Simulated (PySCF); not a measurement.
PySCF input (PW6B95/def2-TZVPD):

```python
from pyscf import gto, scf, dft

mol = gto.M(
    atom='''
    Sn   -0.02797399   -0.02575360    0.03654894
    O     1.39170360    0.33420287   -1.15405831
    O    -1.48279100   -0.13502874    1.07454956
    H     2.12739847   -0.30571300   -1.19137685
    ''',
    basis='def2-tzvpd',
    ecp='def2-tzvp',
    charge=1,
    spin=0,
    verbose=4,
)

mf = dft.RKS(mol, xc='pw6b95').density_fit(auxbasis='def2-universal-jkfit')
mf.grids.level = 3
mf.conv_tol = 1e-9
mf.max_cycle = 100
mf.max_memory = 1500
mf.kernel()
if not mf.converged:
    mf = mf.newton()
    mf.kernel(mf.make_rdm1())
mf.analyze()
```

End of the output:

```
Extra cycle  E= -365.34303266502  delta_E= 1.71e-12  |g|= 3.02e-05  |ddm|= 9.21e-06
converged SCF energy = -365.34303266502
**** SCF Summaries ****
Total Energy =                        -365.343032665020019
Nuclear Repulsion Energy =             120.589209806062712
One-electron Energy =                 -814.116375806253700
Two-electron Energy =                  328.184133335170941
Two-electron Coulomb Energy =          363.824288148227424
DFT Exchange-Correlation Energy =      -35.640154813056505
HOMO-LUMO gap [eV] =                     5.199901538395513
**** MO energy ****
MO #1   energy= -19.5961736022129  occ= 2
MO #2   energy= -19.5594291834644  occ= 2
MO #3   energy= -5.4868650181762   occ= 2
MO #4   energy= -3.82432113263177  occ= 2
MO #5   energy= -3.82338659213657  occ= 2
MO #6   energy= -3.81053772590254  occ= 2
MO #7   energy= -1.41934591027113  occ= 2
MO #8   energy= -1.38642069109765  occ= 2
MO #9   energy= -1.38641256822304  occ= 2
MO #10  energy= -1.37846646762403  occ= 2
MO #11  energy= -1.37674357322713  occ= 2
MO #12  energy= -1.28038594132033  occ= 2
MO #13  energy= -1.1667011800237   occ= 2
MO #14  energy= -0.815142269529424 occ= 2
MO #15  energy= -0.69765037651614  occ= 2
MO #16  energy= -0.633403277312808 occ= 2
MO #17  energy= -0.630278237625205 occ= 2
MO #18  energy= -0.569304798546217 occ= 2
MO #19  energy= -0.566580539217134 occ= 2
MO #20  energy= -0.375487680713945 occ= 0
MO #21  energy= -0.307506235905958 occ= 0
MO #22  energy= -0.301976840876299 occ= 0
MO #23  energy= -0.174265230612932 occ= 0
MO #24  energy= -0.125284673272745 occ= 0
MO #25  energy= -0.104053745183777 occ= 0
MO #26  energy= -0.102044862797827 occ= 0
MO #27  energy= -0.0853231307308713 occ= 0
MO #28  energy= -0.076320594493554 occ= 0
MO #29  energy= -0.0699030149042825 occ= 0
MO #30  energy= -0.0541649615170338 occ= 0
MO #31  energy= -0.0525828329931869 occ= 0
MO #32  energy= -0.0212411511055569 occ= 0
MO #33  energy= -0.0092221702466321 occ= 0
MO #34  energy= 0.0185654409059094 occ= 0
MO #35  energy= 0.0279034814003771 occ= 0
MO #36  energy= 0.037319970771878  occ= 0
MO #37  energy= 0.0468572523348463 occ= 0
MO #38  energy= 0.0531212014811663 occ= 0
MO #39  energy= 0.0599669609554935 occ= 0
MO #40  energy= 0.0774775586860794 occ= 0
MO #41  energy= 0.0795448416224861 occ= 0
MO #42  energy= 0.0838855260222564 occ= 0
MO #43  energy= 0.0901615437341451 occ= 0
MO #44  energy= 0.115547295668644  occ= 0
MO #45  energy= 0.134171611119564  occ= 0
MO #46  energy= 0.137610059290076  occ= 0
MO #47  energy= 0.164037581225514  occ= 0
MO #48  energy= 0.186522810647297  occ= 0
MO #49  energy= 0.209894294500968  occ= 0
MO #50  energy= 0.219372541929068  occ= 0
MO #51  energy= 0.224471579918817  occ= 0
MO #52  energy= 0.288165819042824  occ= 0
MO #53  energy= 0.297987291457944  occ= 0
MO #54  energy= 0.317272871068524  occ= 0
MO #55  energy= 0.322908340168852  occ= 0
MO #56  energy= 0.357423473093363  occ= 0
MO #57  energy= 0.381142054763498  occ= 0
MO #58  energy= 0.38535917709506   occ= 0
MO #59  energy= 0.391856757317968  occ= 0
MO #60  energy= 0.447434378407181  occ= 0
MO #61  energy= 0.458457792132352  occ= 0
MO #62  energy= 0.475505263096979  occ= 0
MO #63  energy= 0.492142253413121  occ= 0
MO #64  energy= 0.498938408220614  occ= 0
MO #65  energy= 0.51553964222209   occ= 0
MO #66  energy= 0.554837233496411  occ= 0
MO #67  energy= 0.579113610766763  occ= 0
MO #68  energy= 0.586884563117428  occ= 0
MO #69  energy= 0.620380804578105  occ= 0
MO #70  energy= 0.648135974441431  occ= 0
MO #71  energy= 0.702873313850251  occ= 0
MO #72  energy= 0.731738672893293  occ= 0
MO #73  energy= 0.735079625307216  occ= 0
MO #74  energy= 0.74904847826918   occ= 0
MO #75  energy= 0.770029263031898  occ= 0
MO #76  energy= 0.81977404827731   occ= 0
MO #77  energy= 0.903666450035643  occ= 0
MO #78  energy= 0.915443648285628  occ= 0
MO #79  energy= 0.916833154491441  occ= 0
MO #80  energy= 0.919750731070453  occ= 0
MO #81  energy= 0.942522438958374  occ= 0
MO #82  energy= 0.998733297849014  occ= 0
MO #83  energy= 1.0647271495757    occ= 0
MO #84  energy= 1.1530578704295    occ= 0
MO #85  energy= 1.34257717270781   occ= 0
MO #86  energy= 1.47507225309626   occ= 0
MO #87  energy= 1.53391714262178   occ= 0
MO #88  energy= 1.53425955234625   occ= 0
MO #89  energy= 1.56584946053797   occ= 0
MO #90  energy= 1.59400279495719   occ= 0
MO #91  energy= 1.76322174857161   occ= 0
MO #92  energy= 1.79529749172563   occ= 0
MO #93  energy= 1.85506019726255   occ= 0
MO #94  energy= 1.89027423407091   occ= 0
MO #95  energy= 1.95133515243552   occ= 0
MO #96  energy= 1.95263675843399   occ= 0
MO #97  energy= 2.02728552622996   occ= 0
MO #98  energy= 2.06585213249367   occ= 0
MO #99  energy= 2.06871846236001   occ= 0
MO #100 energy= 2.11945226020836   occ= 0
MO #101 energy= 2.25601820609028   occ= 0
MO #102 energy= 2.2789746426597    occ= 0
MO #103 energy= 2.3415521562342    occ= 0
MO #104 energy= 2.36996809850944   occ= 0
MO #105 energy= 2.55679580588613   occ= 0
MO #106 energy= 2.56520531248799   occ= 0
MO #107 energy= 2.66335325598004   occ= 0
[...]
```
